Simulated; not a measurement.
**Reading a saddle point**

A first-order saddle point of CH5BFNS, singlet, PBE0-D4/def2-TZVP, with one imaginary mode of 490i cm⁻¹:

B1  (-0.765, -0.118, -0.564)
S2  (-0.024, -0.738, -2.356)
N3  (0.306, -0.140, 0.220)
C4  (0.334, 0.175, 1.623)
H5  (1.016, -0.552, -1.443)
F6  (-2.074, 0.137, -0.569)
H7  (0.118, 0.455, -2.965)
H8  (0.727, -0.672, 2.197)
H9  (-0.646, 0.435, 2.046)
H10  (1.007, 1.019, 1.812)
(Å)

Basis: def2-TZVPP and def2-QZVPP; cores frozen in the correlated methods. Extrapolation: Hartree–Fock as exp(−7.88 √X), correlation as X^−2.97.

**Question.** Which contacts change along the imaginary mode, and what lies on either side? (A judgement: the text doesn't fix the answer.)

**Answer.** Computed: The step is CH₅BFNS ([CH3][NH][B]([F])[SH]) → CH₃BFN ([CH3][N][B][F]) + H₂S, with the molecules in contact on both sides. Shortening one way: S2–H5; lengthening the same way: B1–S2, N3–H5.
```tsv
pair	one side (Å)	saddle (Å)	other side (Å)
S2–H5	2.90	1.40	1.34
B1–S2	1.83	2.04	3.36
N3–H5	1.01	1.85	3.04
```

**Question.** Which side is lower, and how far does the saddle lie above each? (Judge from chemistry; the value comes from the calculation.)

**Answer.** Computed: The side with B1–S2, N3–H5 short is lower by 235.2 kJ/mol; the saddle lies 288.1 kJ/mol above it and 52.9 kJ/mol above the other (CCSD(T) at an estimated basis limit (MP2 extrapolated from triple and quadruple zeta, plus CCSD(T) − MP2 in triple zeta); electronic energies).

T1 diagnostic: at most 0.014.

Labels in which every atom is bracketed show which atoms are joined, not bond orders.

For scale, one of the runs: CCSD(T)/def2-TZVPP, 236 basis functions, launched by `dft run in.yaml --threads 4 --pin off --events-out ev --progress --plain --max-ram 9574MiB`. The run took 110 s on 4 CPU threads of an Arm Neoverse V1 (shared host), with 4.5 GiB of host memory at its peak.
